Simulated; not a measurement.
All-electron atom: Ho3+ in [Xe] 4f10. Method: Dirac Kohn-Sham, PBE, spin-unpolarised, spherical densities, finite nucleus; open shells are shared between the two j in proportion to 2j + 1; Fermi nuclear charge, rms radius 5.2022 fm; computed with a radial shooting solver on a logarithmic mesh with Libxc functionals.

Normalised radial functions P(r) = r R(r) (large component), r in bohr:

```
   r/bohr * 4d3/2, o 4f7/2 (the largest magnitude, 1.39, reaches the edge; | marks zero, & curves that meet)
0.0009916                             &
 0.001312                             &
 0.001722                             &
 0.002279                             &
 0.003015                             &
 0.003989                             &
 0.005236                             &
 0.006928                             &
 0.009167                             &
  0.01213                             &
  0.01592                             &
  0.02106                             o*
  0.02787                             o *
  0.03688                             o  *
  0.04841                             o    *
  0.06405                             |o      *
  0.08474                             |o          *
   0.1121                             |  o            *
   0.1472                             |    o          *
   0.1947                             |        o*
   0.2577                           * |            o
   0.3409            *                |                 o
   0.4511  *                          |                     o
   0.5921  *                          |                     o
   0.7834          *                  |                  o
    1.036                   *         |             o
    1.371                          *  |         o
      1.8                            *|     o
    2.382                             *  o
    3.151                             *o
     4.17                             &
```

4d3/2: eigenvalue -196.15 eV, 1 radial node at r = 0.248 bohr, <r> = 0.588 bohr, 90 % of the charge inside 0.884 bohr. 4f7/2: eigenvalue -34.580 eV, 0 radial nodes, <r> = 0.791 bohr, 90 % of the charge inside 1.36 bohr.

Run time: the calculation behind this took 0.19 s of wall time on one thread (processor not recorded).
